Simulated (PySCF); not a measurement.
Work out the structure from these simulated measurements.

Formula: C6H9BFN.

| Quantity | Value |
| --- | --- |
| Valence photoelectron | vertical ionisation energy: 9.49 eV [ΔSCF wB97X-D/def2-SVPD] |
| Rotational structure | rotational constants A, B, C: 3.714, 1.033, 0.836 GHz [PBE0-D3(BJ)/def2-SVP] |
| Triplet | lowest triplet excitation (Tamm–Dancoff): 4.10 eV [TDA wB97X-D/def2-SVPD] |
| Dipole | 6.65 D [wB97X-D/def2-SVPD] |
| UV, strongest line | among the 10 lowest singlet transitions: S10 at 7.59 eV (163 nm, f = 0.334) [TDDFT wB97X-D/def2-SVPD] |
| NMR, other nuclei | isotropic shieldings of nuclei other than C and H, by class: 110 (1 B), -18 (1 N), 424 (1 F) ppm [GIAO KT2/pcSseg-1] |
| UV, first state | lowest singlet excitation: 5.12 eV (242 nm, f = 0.130) [TDDFT wB97X-D/def2-SVPD] |
| Polarisability | 94.5 au [wB97X-D/def2-SVPD] |
| 1H NMR | chemical shifts (computed TMS as zero) by class: 9.03 (2 H), 7.44 (1 H), 7.06 (2 H), 4.85 (2 H), 3.27 (2 H) ppm [GIAO KT2/pcSseg-1] |
| 13C NMR | chemical shifts (computed TMS as zero) by class: 142.2 (2 C), 130.6 (1 C), 119.8 (2 C), 89.7 (1 C) ppm [GIAO KT2/pcSseg-1] |

Gas-phase values; electronic properties from PySCF, density fitting. Levels stand in brackets. The structure is a single PBE0-D3(BJ)/def2-SVP conformer in the gas phase; no vibrational or solvent corrections. Each NMR value is the plain mean over a class of atoms that symmetry, rotation or inversion makes alike.

Problem. What is the compound? Reason from the data.

Solution. Numbering: `[F:1][CH2:2][BH2-:3][n+:4]1[cH:5][cH:6][cH:7][cH:8][cH:9]1`. 6 carbons fall into 4 classes; from least to most shielded: aromatic CH next to a ring nitrogen [C5/C9] (142.2 ppm, 2 C), aromatic CH carbon [C7] (130.6 ppm), aromatic CH carbon [C6/C8] (119.8 ppm, 2 C), sp3 C–F carbon [C2] (89.7 ppm). Hydrogen classes from least to most shielded: 2 H on 2 like atoms (aromatic CH next to a ring nitrogen), C5/C9 (9.03 ppm, a mean of values up to 1.1 ppm apart in this geometry), 1 H on an aromatic CH carbon, C7 (7.44 ppm), 2 H on 2 aromatic CH carbons, C6/C8 (7.06 ppm), 2 H on an sp3 C–F carbon, C2 (4.85 ppm), 2 H on a four-coordinate boron, B3 (3.27 ppm, a mean of values up to 1.1 ppm apart in this geometry). The other shieldings belong to: 110 ppm, four-coordinate boron [B3]; -18 ppm, nitrogen bonded to B and 2 C [N4]; 424 ppm, alkyl fluorine [F1]. S1 is mainly HOMO→LUMO (weight 0.95); the largest Löwdin shares of the orbital it empties are 0.27 on the four-coordinate boron, 0.22 on the sp3 C–F carbon, 0.18 on a B–H hydrogen and 0.10 on the alkyl fluorine, of the orbital it fills 0.24 on an aromatic CH carbon, 0.21 on the nitrogen bonded to B and 2 C and 0.12 on each of 2 atoms of one kind (aromatic CH next to a ring nitrogen). The optimised geometry has point group C1 and is an asymmetric top. Structure: `FC[BH2-][N+]1=CC=CC=C1`. Computed isomers that give other values at the same levels: `[BH3-][NH2+]c1ccccc1F` (lowest singlet excitation: 5.40 eV (230 nm, f = 0.015)). The assignments are read from this structure; whether some other isomer fits the data as well wasn't checked.

The values belong to the conformer `[F:1][CH2:2][BH2-:3][n+:4]1[cH:5][cH:6][cH:7][cH:8][cH:9]1`: F1–C2–B3–N4 -68°, C2–B3–N4–C5 43°.

Wall times with 18 atoms in the input: KT2/pcSseg-1 NMR shielding, 62 s; TDDFT wB97X-D/def2-SVPD (2 runs), 2.7 to 8.9 min each; PBE0-D3(BJ)/def2-SVP geometry optimisation, 8 min. They ran on one thread of Arm Neoverse V1 (where recorded). The times give a sense of scale, and aren't a controlled comparison. Some hosts were shared with other jobs, which can slow a run.
